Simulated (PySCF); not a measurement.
Ga(H)(Cl)2(OH2) (Cl2GaH3O), SMILES O.[Cl][GaH][Cl] (of its parts, which are bonded in the computed structure), neutral, multiplicity 1. Atoms are numbered in the order given.

```xyz
7

Ga     0.5888    -0.0457     0.0000
H      2.1088    -0.3502     0.0000
Cl    -0.4339     0.6066    -1.8294
Cl    -0.4339     0.6066     1.8294
O     -0.4442    -1.8982     0.0000
H     -1.0279    -1.8364     0.7778
H     -1.0279    -1.8364    -0.7778
```
Charge 0, spin multiplicity 1.

Coordinates come from a B3LYP-D3(BJ)/def2-SVP optimisation. The structure was generated by enumeration; whether it is a known compound was not checked.

Two levels are set side by side: PBE/pcSseg-1 (PySCF) and KT2/pcSseg-1 (PySCF). GIAO shifts against H2O (¹⁷O), HCl (³⁵Cl), TMS (¹H) at the same level; non-relativistic, no solvent, atoms listed together averaged. Without spin–orbit terms, shifts of atoms bonded to Cl or Br come out too high at both levels. Differences are taken from unrounded values.

```tsv
quantity	KT2
δ(¹H) of H2 (ppm)	5.91
δ(³⁵Cl) of Cl3, Cl4 (ppm)	81.0
δ(¹⁷O) of O5 (ppm)	81.8
δ(¹H) of H6, H7 (ppm)	3.19
```

Q: What does PBE give, and how far is it from KT2? (Estimate from the structure and the level; the computed values follow.)

A: 
```json
[
 {"quantity": "δ(¹H) of H2 (ppm)", "PBE": "5.94", "PBE minus KT2": "0.04"},
 {"quantity": "δ(³⁵Cl) of Cl3, Cl4 (ppm)", "PBE": "78.4", "PBE minus KT2": "-2.6"},
 {"quantity": "δ(¹⁷O) of O5 (ppm)", "PBE": "85.3", "PBE minus KT2": "3.5"},
 {"quantity": "δ(¹H) of H6, H7 (ppm)", "PBE": "3.14", "PBE minus KT2": "-0.05"}
]
```

Rough cost on one machine, each run with all the roots and properties that it gave: KT2 against PBE within a factor of 2.
